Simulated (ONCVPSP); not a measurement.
# Cutoff test, At, ONCV

ONCVPSP 4.0.1 input, shortened (lines: element, Z, core and valence counts, functional; n l f; lmax; l rc ep ncon nbas qcut; lloc lpopt rc5 dvloc0; l nproj debl; icmod fcfact rcfact), PBE, scalar-relativistic:

```
  At 85.00   13    2        4      upf
    1    0    2.00
    2    0    2.00
    2    1    6.00
    3    0    2.00
    3    1    6.00
    3    2   10.00
    4    0    2.00
    4    1    6.00
    4    2   10.00
    4    3   14.00
    5    0    2.00
    5    1    6.00
    5    2   10.00
    6    0    2.00
    6    1    3.50
    1
    0    1.80    0.00    3    7    2.80
    1    2.15    0.00    4    9    3.20
    4    4    1.45    0.00
    0    1    3.10
    1    3    2.60
    2    0.35    0.85
```

Task: For each optimised wave give the share of its norm inside rc, the residual kinetic energy above qcut (Ha) and the cutoffs (Ha) for errors of 10, 1, 0.1 and 0.01 mHa per electron.

Result:

```tsv
wave	norm inside rc	residual KE	10 mHa	1 mHa	0.1 mHa	0.01 mHa
6s	0.467	3.6e-02	10.7	40.2	74.9	not reached
6p	0.411	4.9e-03	3.7	18.1	54.1	62.9
p projector 2	0.099	4.4e-02	7.2	17.4	43.6	62.6
p projector 3	0.096	1.6e-01	16.8	81.5	95.0	115.9
```

The occupied waves need 40 Ha and 75 Ha for 1 and 0.1 mHa. Note: ghosts flagged at negative energy: s at -53.9 eV; GHOST(+) flagged for p at 176.2 eV. A true bound ghost makes a file unfit for plane-wave use.

The ONCVPSP run behind this needed 5 s of wall time on one thread (processor not recorded).
